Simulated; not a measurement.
Sb2+, 49 electrons, occupied as [Kr] 4d10 5s2 5p0.5 5d0.5 (fractional occupations, a model configuration).

Method: Dirac Kohn-Sham, BLYP, spin-unpolarised, spherical densities, finite nucleus; open shells fill j = l - 1/2 first; Fermi nuclear charge, rms radius 4.6802 fm; computed with a radial shooting solver on a logarithmic mesh with Libxc functionals.

Energy parts (eV):
total: -176408.325
kinetic: 186152.460
electron-nucleus: -427383.369
Hartree: 69467.144
exchange-correlation: -4644.561

Orbitals (lengths in bohr, moments of r in powers of bohr; r(90%) holds 90 % of the orbital's charge):
1s1/2: occ. 2; eigenvalue (eV) -30307.71; <1/r> 54.32; r(90%) 0.0511; <r^4> 3.125e-06
2s1/2: occ. 2; eigenvalue (eV) -4627.410; <1/r> 12.62; r(90%) 0.189; <r^4> 0.0005386
2p1/2: occ. 2; eigenvalue (eV) -4330.963; <1/r> 12.61; r(90%) 0.169; <r^4> 0.0003460
2p3/2: occ. 4; eigenvalue (eV) -4079.019; <1/r> 11.70; r(90%) 0.177; <r^4> 0.0004095
3s1/2: occ. 2; eigenvalue (eV) -922.8970; <1/r> 4.475; r(90%) 0.486; <r^4> 0.02381
3p1/2: occ. 2; eigenvalue (eV) -801.6709; <1/r> 4.385; r(90%) 0.483; <r^4> 0.02296
3p3/2: occ. 4; eigenvalue (eV) -755.1936; <1/r> 4.163; r(90%) 0.499; <r^4> 0.02618
3d3/2: occ. 4; eigenvalue (eV) -540.9445; <1/r> 4.013; r(90%) 0.478; <r^4> 0.02200
3d5/2: occ. 6; eigenvalue (eV) -531.2834; <1/r> 3.955; r(90%) 0.483; <r^4> 0.02292
4s1/2: occ. 2; eigenvalue (eV) -168.2724; <1/r> 1.772; r(90%) 1.14; <r^4> 0.7419
4p1/2: occ. 2; eigenvalue (eV) -127.2552; <1/r> 1.657; r(90%) 1.22; <r^4> 0.9622
4p3/2: occ. 4; eigenvalue (eV) -118.6269; <1/r> 1.585; r(90%) 1.26; <r^4> 1.106
4d3/2: occ. 4; eigenvalue (eV) -53.7335; <1/r> 1.311; r(90%) 1.57; <r^4> 2.628
4d5/2: occ. 6; eigenvalue (eV) -52.4779; <1/r> 1.292; r(90%) 1.59; <r^4> 2.767
5s1/2: occ. 2; eigenvalue (eV) -30.4104; <1/r> 0.6259; r(90%) 3.01; <r^4> 35.07
5p1/2: occ. 0.5; eigenvalue (eV) -21.5715; <1/r> 0.5307; r(90%) 3.55; <r^4> 67.33
5p3/2: occ. 0; eigenvalue (eV) -20.6656; <1/r> 0.5110; r(90%) 3.66; <r^4> 76.65
5d3/2: occ. 0.5; eigenvalue (eV) -10.1955; <1/r> 0.3349; r(90%) 5.58; <r^4> 404.6
5d5/2: occ. 0; eigenvalue (eV) -10.1180; <1/r> 0.3322; r(90%) 5.62; <r^4> 416.7

The highest occupied level is 5d3/2 at -10.196 eV. The configuration is held as typed, so some empty levels lie below it. The electron density at the nucleus is 2.09e+05 e/bohr^3. Summed over all electrons, <r^2> = 42.03 bohr^2, which gives a Langevin (diamagnetic) susceptibility term of -33.3 x 10^-6 cm^3/mol. The density falls to 0.001 e/bohr^3 at r = 4.10 bohr.

Timing: the calculation behind this needed 0.25 s on one thread (processor not recorded).
